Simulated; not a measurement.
**A relaxation, step by step**

CH11NOSi, singlet, PBE0-D4/def2-TZVP. Settings:

```yaml
hamiltonian: {xc: pbe0, dispersion: d4}
relax: {f_tol: 0.005, max_steps: 200}
```

Start, a step off a saddle point along its unstable mode:

```csv
atom,x (Å),y (Å),z (Å)
Si1,0.2252,0.8758,-0.8091
C2,1.4760,-0.3544,0.0261
H3,-0.4769,-0.2964,-1.5962
H4,0.7138,1.9804,0.1833
H5,0.8268,1.5047,-2.0351
H6,-1.6071,-0.2217,0.4909
O7,-1.4322,1.2501,-0.3033
H8,-0.2017,-0.9321,0.5898
N9,-1.0933,-1.1016,0.8242
H10,1.8029,-0.1686,1.0620
H11,1.4462,-1.4505,-0.1404
H12,2.2968,-0.0082,-0.6049
H13,-1.4214,2.0914,0.1794
H14,-1.3908,-1.9233,0.3079
H15,-1.1641,-1.2454,1.8253
```

| step | energy less the last (meV) | largest force component (eV/Å) |
| --- | --- | --- |
| 1 | 2037.5 | 5.376 |
| 8 | 1015.6 | 1.202 |
| 15 (rejected trial) | 73.3 | 0.515 |
| 22 | 38.5 | 0.072 |
| 29 | 31.1 | 0.123 |
| 36 | 18.9 | 0.036 |
| 43 (rejected trial) | 9.0 | 0.300 |
| 50 | 5.1 | 0.040 |
| 57 | 3.4 | 0.030 |
| 64 | 2.9 | 0.007 |
| 71 | 2.7 | 0.001 |
| 78 | 2.4 | 0.009 |
| 85 | 2.2 | 0.022 |
| 92 (rejected trial) | 2.8 | 0.217 |
| 99 | 1.2 | 0.012 |
| 106 | 0.0 | 0.002 |

Step 29, positions (Å) and forces (eV/Å):

| atom | x | y | z | Fx | Fy | Fz |
| --- | --- | --- | --- | --- | --- | --- |
| Si1 | 0.786 | 0.722 | -1.619 | -0.005 | 0.000 | 0.009 |
| C2 | 1.992 | 0.318 | -0.251 | -0.009 | -0.004 | 0.000 |
| H3 | -0.418 | -0.153 | -1.547 | 0.001 | -0.005 | -0.001 |
| H4 | 0.349 | 2.140 | -1.577 | 0.001 | -0.004 | -0.002 |
| H5 | 1.412 | 0.478 | -2.952 | 0.000 | 0.000 | -0.001 |
| H6 | -1.245 | 0.229 | 1.286 | 0.023 | 0.002 | -0.010 |
| O7 | -0.794 | 1.096 | 1.331 | -0.055 | 0.029 | 0.123 |
| H8 | -1.008 | -2.019 | 0.638 | -0.003 | 0.000 | -0.001 |
| N9 | -1.853 | -1.519 | 0.889 | -0.002 | 0.000 | -0.009 |
| H10 | 1.503 | 0.494 | 0.709 | 0.004 | 0.003 | -0.002 |
| H11 | 2.314 | -0.725 | -0.307 | 0.003 | 0.007 | 0.000 |
| H12 | 2.881 | 0.949 | -0.318 | 0.000 | -0.001 | -0.002 |
| H13 | -1.145 | 1.532 | 2.111 | 0.042 | -0.029 | -0.101 |
| H14 | -2.418 | -1.453 | 0.051 | 0.001 | -0.001 | 0.003 |
| H15 | -2.358 | -2.089 | 1.557 | 0.000 | 0.003 | -0.005 |

Last step (106):

Si1  (0.732, 0.593, -1.457)
C2  (2.238, 0.581, -0.358)
H3  (-0.081, -0.645, -1.289)
H4  (-0.146, 1.768, -1.203)
H5  (1.129, 0.646, -2.894)
H6  (-1.071, -0.049, 1.443)
O7  (-0.396, 0.621, 1.676)
H8  (-1.804, -2.323, 1.213)
N9  (-2.175, -1.460, 0.836)
H10  (1.916, 0.536, 0.683)
H11  (2.872, -0.281, -0.577)
H12  (2.834, 1.485, -0.509)
H13  (-0.837, 1.467, 1.589)
H14  (-2.039, -1.486, -0.168)
H15  (-3.172, -1.454, 1.014)
(Å)

The run took about 2.8 min on 8 CPU threads of an Arm Neoverse V2 (shared host).
